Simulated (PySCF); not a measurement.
Cm⁶⁴⁺: ionisation energy

Cm⁶⁴⁺ [Ar] 3d10 4s2 4p2 [4p1/2^2, M_J = 0] → Cm⁶⁵⁺ [Ar] 3d10 4s2 4p1 [4p1/2^1, M_J = 1/2], as a difference of total energies. Calculation: PySCF 2.14, in an even-tempered Gaussian basis (15 s from 12 bohr⁻², ratio 2.8; 14 p from 16 bohr⁻², ratio 2.8; 8 d from 28 bohr⁻², ratio 2.8; 4 f from 64 bohr⁻², ratio 3); the two-component X2C-1e Hamiltonian. Correlated levels: [Ne] frozen; the 76 highest virtual spinors dropped. "Screened" scales the spin-orbit matrix elements by Boettger's factors to mimic the two-electron term; Breit and QED terms are absent.

| method | ionisation energy (eV) |
| --- | --- |
| GHF (spin-free) | 4503.3 |
| GMP2 (spin-free) | 4504.4 |
| GHF (screened spin-orbit) | 4780.3 |
| GMP2 (screened spin-orbit) | 4781.9 |

Breit and QED terms and the two-electron picture change are absent.

The spin-free rows relax to the high-spin LS determinant and lack the spin-orbit shift.

The labels give the starting determinants; with spin-orbit coupling the two ends relaxed to ⟨J²⟩ = 0.00, ⟨L²⟩ = 1.46, ⟨S²⟩ = 1.46 and ⟨J²⟩ = 0.75, ⟨L²⟩ = 2.17, ⟨S²⟩ = 0.92.

For comparison: 4791 ± 24 eV (theoretical estimate listed by NIST; NIST Atomic Spectra Database, ionization energies).
